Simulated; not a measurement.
Values are calculated unless marked as measured or tabulated.
Cf17+, 81 electrons, occupied as [Hg] 5f1. Code: a radial shooting solver on a logarithmic mesh with Libxc functionals. Model: scalar-relativistic Kohn-Sham, exchange-only LDA, spin-polarised, spherical densities, point nucleus; open shells are filled with parallel spins first (spin-orbit coupling, left out, can overturn this in heavy ions).

Normalised radial functions P(r) = r R(r), r in bohr:

```
   r/bohr * 6s up, o 5f down (the largest magnitude, 1.2, reaches the edge; | marks zero, & curves that meet)
 0.001179                             o  *
  0.00156                             o  *
 0.002064                             o  *
 0.002731                             o   *
 0.003613                             o   *
 0.004781                             o   *
 0.006275                             o   *
 0.008303                             o  *
  0.01099                             o *
  0.01454                            *o
  0.01923                          *  o
  0.02545                        *    o
   0.0334                       *     o
   0.0442                         *   |o
  0.05848                             |*o
  0.07737                             |   o *
   0.1024                             |      o*
   0.1355                             |  *       o
   0.1778                      *      |              o
   0.2352                  *          |              o
   0.3113                            *|       o
   0.4118                        o    |             *
   0.5449          o                  |             *
   0.7153  o                    *     |
   0.9464    &                        |
    1.252     *        o              |
    1.657                  *    o     |
    2.192                           *o|
      2.9                             &
```

6s up: eigenvalue -341.06 eV, 5 radial nodes at r = 0.0136, 0.0570, 0.147, 0.319, 0.669 bohr, <r> = 1.09 bohr, 90 % of the charge inside 1.51 bohr. 5f down (empty): eigenvalue -309.09 eV, 1 radial node at r = 0.377 bohr, <r> = 0.853 bohr, 90 % of the charge inside 1.25 bohr.

The calculation behind this needed 0.35 s on one thread (processor not recorded).
